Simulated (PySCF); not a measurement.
C4H5F2N.
SMILES with atom numbers: `[H]/[N:1]=[C:2]1\[CH2:3][CH2:4][C:5]1([F:6])[F:7]`

NICS = −σ at a ghost point: NICS(0) at the centroid of the ring atoms, NICS(1) 1 Å to either side along the normal of their mean plane, zz for the tensor component along that normal. Level: GIAO PBE0/pcSseg-1 (PySCF, non-relativistic, gas phase) on the GFN2-xTB geometry, one conformer.

Ring bond lengths (Å), with Mayer bond orders in brackets: C2–C3 1.517 (0.97), C3–C4 1.541 (1.05), C4–C5 1.537 (1.02), C5–C2 1.525 (0.89).

Q: Give the NICS values of each ring in ppm.

A: 
```csv
ring,type,NICS(0),"NICS(1), two faces","NICS(1)zz, two faces",rms pucker (Å),"centre to ring atoms, mean (Å)"
C2–C3–C4–C5,4-membered carbocycle; formal bonds all single,4.4,-1.2 / -1.2,0.3 / 0.3,0.00,1.08
```

Q: What can be read from them?

A: 
- C2–C3–C4–C5: mean NICS(1)zz 0.3 ppm, near zero. C3, C4, C5 have four or more neighbours, and the NICS criterion for π rings isn't applied. NICS(0) lies 6 ppm above the mean NICS(1).

Q: What field does 7.05 T along the ring normal induce along that normal at the first NICS(1) probe listed for ring C2–C3–C4–C5, 1 Å off the ring?

A: NICSzz × B0 = 0.3 ppm × 7.05 T = 2 μT, along the applied field.

The PBE0/pcSseg-1 NMR shielding run behind this (12 atoms in its input) took 18 s (wall time) on one thread of Arm Neoverse V1, with a peak memory of 0.7 GiB. The machine was shared with other jobs, which can slow a run.
